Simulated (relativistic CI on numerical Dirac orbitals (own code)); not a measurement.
## Calculated levels, Rn XLIX

Computed by Dirac-Coulomb-Breit CI, KLI orbitals optimised for each configuration, QED by a radiative potential, unscaled Slater integrals (own radial code, finite nucleus).

Configuration list (outside the closed core [Ar] 3d10): 4s²4p⁶4d², 4s²4p⁶4d4f, 4s²4p⁵4d³, 4s²4p⁵4d²4f, 4s4p⁶4d³, 4s4p⁶4d²4f, 4s²4p⁶4d5s, 4s²4p⁶4f5s, 4s²4p⁶4d5p, 4s²4p⁶4d5d, 4p⁶4d³4f, 4s²4p⁵4d²5s, 4s²4p⁶4d5f, 4s4p⁶4d4f5s, 4s²4p⁶4d5g, 4s²4p⁶5s5p, 4s²4p⁵4d²5d, 4s4p⁶4d²5s, 4s²4p⁶4d6s, 4s²4p⁶4d6d, 4s²4p⁶4f², 4s²4p⁵4f³, 4s4p⁶4f³, 4p⁶4d⁴, 4p⁵4d⁵, 4p⁵4d⁴4f, 4s²4p⁶4f5p, 4s²4p⁵4f²5p, 4s4p⁶4f²5p, 4s²4p⁶5s², 4s²4p⁵4f5s², 4s4p⁶4f5s², 4s²4p⁶5p², 4s²4p⁵4f5p², 4s4p⁶4f5p², 4p⁶4d³5s, 4p⁵4d⁴5s, 4p⁵4d³4f5s, 4s4p⁶4d5s², 4s4p⁵4d4f5s², 4p⁶4d4f5s². Double excitations out of closed p, d and f shells are left out; levels of such configurations are missing from the list, as are those of other unlisted configurations, and high levels can miss mixing partners. These lack a partner that the ground configuration has and come out too high: 4s²4p⁵4d²5s, 4s²4p⁵4d²5d, 4s4p⁶4d²5s.

The lowest level is 4s²4p⁶4d² ³F2, with 72 % of that term; Hund's rules for 4s²4p⁶4d² give ³F with J = 2, in agreement.

| No. | Configuration | Term | J | E (cm⁻¹) | % | Landé g |
| --- | --- | --- | --- | --- | --- | --- |
| 1 | 4s²4p⁶4d² | ³F | 2 | 0 | 72 | 0.768 |
| 2 | 4s²4p⁶4d² | ³P | 0 | 90678 | 69 |  |
| 3 | 4s²4p⁶4d² | ³F | 3 | 325123 | 99 | 1.077 |
| 4 | 4s²4p⁶4d² | ³P | 2 | 365189 | 50 | 1.172 |
| 5 | 4s²4p⁶4d² | ³P | 1 | 380100 | 99 | 1.495 |
| 6 | 4s²4p⁶4d² | ¹G | 4 | 380763 | 71 | 1.064 |
| 7 | 4s²4p⁶4d² | ³F | 4 | 682985 | 71 | 1.173 |
| 8 | 4s²4p⁶4d² | ¹D | 2 | 714598 | 47 | 1.207 |
| 9 | 4s²4p⁶4d² | ¹S | 0 | 814607 | 69 |  |
| 10 | 4p⁵4d³(2D) | ³D° | 2 | 1643242 | 27 | 1.099 |
| 11 | 4p⁵4d³(4F) | ⁵D° | 1 | 1665640 | 28 | 1.008 |
| 12 | 4p⁵4d³(4F) | ⁵D° | 0 | 1680919 | 50 |  |
| 13 | 4p⁵4d³(2D) | ³F° | 3 | 1694312 | 25 | 1.064 |
| 14 | 4p⁵4d³(4F) | ⁵F° | 3 | 1924823 | 37 | 1.285 |
| 15 | 4p⁵4d³(4P) | ⁵S° | 2 | 1949936 | 30 | 1.570 |
| 16 | 4p⁵4d³(4F) | ⁵G° | 4 | 1953236 | 32 | 1.198 |
| 17 | 4p⁵4d³(2G) | ³F° | 2 | 1973832 | 38 | 1.066 |
| 18 | 4p⁵4d³(4F) | ⁵D° | 1 | 1981066 | 40 | 0.975 |
| 19 | 4p⁵4d³(2F) | ³G° | 5 | 1990658 | 31 | 1.152 |
| 20 | 4p⁵4d³(4F) | ³G° | 3 | 1994323 | 44 | 1.017 |
| 21 | 4p⁵4d³(4P) | ³P° | 0 | 1994353 | 40 |  |
| 22 | 4p⁵4d³(2G) | ³F° | 4 | 1995890 | 30 | 1.099 |
| 23 | 4p⁵4d³(2G) | ³H° | 6 | 1999556 | 44 | 1.116 |
| 24 | 4p⁵4d³(4F) | ³G° | 4 | 2030613 | 33 | 1.096 |
| 25 | 4p⁵4d³(4P) | ³D° | 2 | 2036782 | 32 | 1.200 |
| 26 | 4p⁵4d³(2P) | ³S° | 1 | 2037787 | 33 | 1.624 |
| 27 | 4p⁵4d³(4F) | ³G° | 3 | 2042030 | 25 | 1.154 |
| 28 | 4p⁵4d³(2G) | ³G° | 5 | 2073671 | 32 | 1.077 |
| 29 | 4p⁵4d³(2H) | ³G° | 3 | 2098551 | 48 | 0.837 |
| 30 | 4p⁵4d³(2D) | ³F° | 4 | 2104790 | 35 | 1.210 |
| 31 | 4p⁵4d³(2D) | ³P° | 2 | 2120799 | 30 | 1.213 |
| 32 | 4p⁵4d³(4F) | ³F° | 2 | 2146530 | 31 | 0.869 |
| 33 | 4p⁵4d³(2D) | ³D° | 3 | 2169307 | 42 | 1.248 |
| 34 | 4p⁵4d³(4P) | ³D° | 1 | 2206732 | 31 | 0.832 |
| 35 | 4p⁵4d³(2F) | ³D° | 1 | 2223808 | 37 | 0.841 |
| 36 | 4p⁵4d³(4F) | ⁵F° | 4 | 2261533 | 26 | 1.243 |
| 37 | 4p⁵4d³(2D) | ³D° | 2 | 2281211 | 28 | 1.302 |
| 38 | 4s²4p⁶4d4f | ³H° | 4 | 2285120 | 74 | 0.854 |
| 39 | 4p⁵4d³(4F) | ⁵G° | 5 | 2285123 | 40 | 1.211 |
| 40 | 4p⁵4d³(4F) | ⁵G° | 6 | 2307560 | 51 | 1.183 |
| 41 | 4p⁵4d³(4P) | ⁵D° | 3 | 2314028 | 20 | 1.194 |
| 42 | 4p⁵4d³(2G) | ³G° | 4 | 2314923 | 30 | 1.105 |
| 43 | 4p⁵4d³(2P) | ³D° | 2 | 2318913 | 32 | 1.235 |
| 44 | 4p⁵4d³(2D) | ³P° | 1 | 2333410 | 62 | 1.475 |
| 45 | 4p⁵4d³(4F) | ³G° | 5 | 2335867 | 37 | 1.143 |

Energies count from the lowest computed level; ° marks odd parity. Percentages are summed over parent terms; the parents shown are those of the largest component, closed shells are left out there.

The mean weight of the leading LS term, summed over parents, in these 45 levels is 43 %, and that of the leading jj configuration (from the same eigenvectors) 93 %, so jj coupling describes them better and the LS labels are nominal.

At this charge energies of transitions that change n are usually good to better than 1 %, and those within a shell (Δn = 0) to a few per cent.

LS names give the leading component of a level, which can be under half, so a name can repeat, a term be missing and a line seem to break the LS rules.

Time and hardware: the run behind this needed 10 s of wall time on one thread of Intel Xeon 6975P-C (Granite Rapids). The host was shared, so the time is rough.
